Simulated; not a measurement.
Calculated with an electronic-structure code (gas phase, PBE0-D4/def2-TZVP geometries, no zero-point term in ΔE). CBS: MP2 limit from def2 TZ/QZ plus the TZ coupled-cluster correction, frozen cores. DFT in def2-TZVPP. B3LYP here is the variant with VWN-RPA as its local correlation; programs differ in this. One conformer a species, not always the lowest.

`CB[Si](Cl)(Cl)Cl` + `CC(C)(C)C[SiH3]` → `CC(C)(C)C[Si](Cl)(Cl)Cl` + `CB[SiH3]`  (redistribution)

`CB[Si](Cl)(Cl)Cl`:

Z-matrix (Å, degrees):
```
C
B 1 1.542
H 1 1.091 2 115.9
H 1 1.091 2 114.8 3 131.4
H 1 1.107 2 102.5 3 -114.5
Si 2 2.009 1 122.9 3 23.6
H 2 1.198 1 121.5 3 -159.5
Cl 6 2.049 2 108.3 1 -116.1
Cl 6 2.049 2 113.5 1 3.5
Cl 6 2.047 2 111.1 1 124.7
```

`CC(C)(C)C[SiH3]`:

```xyz
20

C    -0.681    1.192   -1.452
C    -0.148    0.116   -0.507
C    -1.122   -1.058   -0.493
C     1.213   -0.356   -1.012
C    -0.018    0.725    0.899
Si    0.617   -0.343    2.312
H    -1.660    1.552   -1.123
H    -0.789    0.802   -2.468
H    -0.004    2.049   -1.491
H    -0.763   -1.875    0.139
H    -1.260   -1.455   -1.502
H    -2.102   -0.752   -0.116
H     1.618   -1.159   -0.391
H     1.938    0.463   -1.014
H     1.133   -0.736   -2.034
H    -0.996    1.109    1.217
H     0.640    1.602    0.853
H     1.998   -0.840    2.068
H     0.641    0.485    3.549
H    -0.255   -1.521    2.568
```

`CC(C)(C)C[Si](Cl)(Cl)Cl`:

```xyz
20

C     0.996    0.039    1.330
C     0.149   -0.522    0.193
C     1.038   -0.810   -1.013
C    -0.494   -1.830    0.655
C    -0.997    0.438   -0.175
Si   -0.749    2.167   -0.801
Cl    0.250    2.270   -2.579
Cl    0.207    3.398    0.517
Cl   -2.613    2.949   -1.112
H     1.733   -0.703    1.650
H     1.539    0.937    1.028
H     0.381    0.295    2.197
H     1.775   -1.577   -0.761
H     0.453   -1.174   -1.862
H     1.582    0.079   -1.339
H    -1.135   -1.669    1.526
H     0.273   -2.558    0.932
H    -1.105   -2.271   -0.137
H    -1.654    0.570    0.695
H    -1.627   -0.027   -0.945
```

`CB[SiH3]`:

Cartesian coordinates in Å:
```
C 0.094 1.549 0.295
B -0.021 0.308 -0.626
Si -0.026 -1.601 0.030
H -0.963 1.827 0.462
H 0.553 2.425 -0.170
H 0.520 1.376 1.284
H -0.156 0.479 -1.808
H -1.161 -2.378 -0.544
H -0.077 -1.733 1.514
H 1.235 -2.252 -0.438
```

```
   level  ΔE (kJ/mol)
B3LYP-D4         -1.4
BHLYP-D4         -2.1
```

(1) What does CCSD(T)/CBS give? (Best estimate.)

Largest T1 diagnostic among the species: 0.012.

## Answers

(1) Computed: -3.5 kJ/mol. The listed levels differ from it by 2.1, 1.4 kJ/mol.

At CCSD(T), def2-SVP lies −4.1 kJ/mol from the extrapolated value and def2-TZVPP −1.1 kJ/mol. In def2-TZVPP, CCSD(T) changes the Hartree–Fock value by −9.2 kJ/mol (the triples alone add −1.2 kJ/mol) and MP2 changes it by −9.6 kJ/mol. From BLYP to BHLYP (50 % exact exchange), in def2-TZVPP and without D4, ΔE moves by −3.4 kJ/mol.

CCSD(T)/CBS has its own doubt, a few kJ/mol and more with outer-core shells, so smaller differences from it don't rank the levels.

Wall times of runs on species here (10 to 20 atoms): BHLYP-D4/def2-TZVPP single point (4 runs), 2.9 to 4.8 s each on 2 to 4 threads, plus one NVIDIA H100 GPU for 2 of the runs; PBE0-D4/def2-TZVPP single point (4 runs), 2.9 to 4.8 s each on 2 to 4 threads, plus one NVIDIA H100 GPU for 2 of the runs; B3LYP-D4/def2-TZVPP single point (4 runs), 4.6 to 8.5 s each on 2 to 4 threads, plus one NVIDIA H100 GPU for 2 of the runs; PBE0-D4/def2-TZVP relaxation (4 runs), 15 s to 1.7 min each on 2 to 4 threads, plus one NVIDIA H100 GPU for 2 of the runs; CCSD(T)/def2-TZVPP single point (4 runs), 20 s to 3.8 min each on 2 to 4 threads, plus one NVIDIA H100 GPU for 2 of the runs; PBE0-D4/def2-TZVP vibrational analysis (2 runs), 1.8 to 3.3 min each on 2 to 4 threads. They ran on AMD EPYC 7B13 or AMD EPYC 7R13 (where recorded). Some hosts and some GPUs were shared, and the program was a development build.
